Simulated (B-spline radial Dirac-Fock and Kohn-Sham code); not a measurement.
# K-line shifts caused by a second vacancy in No⁵⁺

System: the No⁵⁺ ion, configuration 1s2 2s2 2p6 3s2 3p6 3d10 4s2 4p6 4d10 4f14 5s2 5p6 5d10 5f11 6s2 6p6.

Input of the calculation (task.json; shells as n, l, electrons):

```json
{"items": [{
  "Z": 102,
  "q": 5,
  "cfg": [[1, 0, 2], [2, 0, 2], [2, 1, 6], [3, 0, 2], [3, 1, 6], [3, 2, 10], [4, 0, 2], [4, 1, 6], [4, 2, 10], [4, 3, 14], [5, 0, 2], [5, 1, 6], [5, 2, 10], [5, 3, 11], [6, 0, 2], [6, 1, 6]],
  "A": 259,
  "rrms": 5.8989,
  "do": ["binding", "quiet", "double"]
}]}
```

Launch: `python xray_run.py task.json out`

These are calculated numbers from a radial atomic solver; the model is relaxed Dirac-Fock hole states (ΔSCF) with Breit and QED corrections and a finite nucleus. Each two-hole energy is an average over J within one jj subconfiguration, not an observable level; in light atoms, where LS coupling holds, the j-resolved values are not observed lines, and for a K spectator the Kα1 hypersatellite is nearly forbidden. Electron correlation is not included.

Lines without a spectator: Kα2 (K-L2) 120942.9 eV, Kα1 (K-L3) 127348.3 eV, Kβ3 (K-M2) 141959.1 eV, Kβ1 (K-M3) 143485.8 eV. Shifts in eV with one spectator hole (a dash: not computed, or left out as unreliable):

```tsv
spectator hole	Kα2	Kα1	Kβ3	Kβ1
K (1s)	+1705.3	+1982.8	+2256.8	+2324.3
L2 (2p1/2)	+257.8	+395.0	–	+640.3
L3 (2p3/2)	+117.4	+157.1	+344.9	–
M2 (3p1/2)	–	+70.9	+111.6	+135.2
M3 (3p3/2)	+21.25	–	+67.6	+73.6
M4 (3d3/2)	+5.24	+4.33	–	–
M5 (3d5/2)	-1.29	+5.58	–	–
```

Run: 96 s of CPU time on 1 thread of Neoverse-N1 (shared host), peak memory 0.64 GiB.
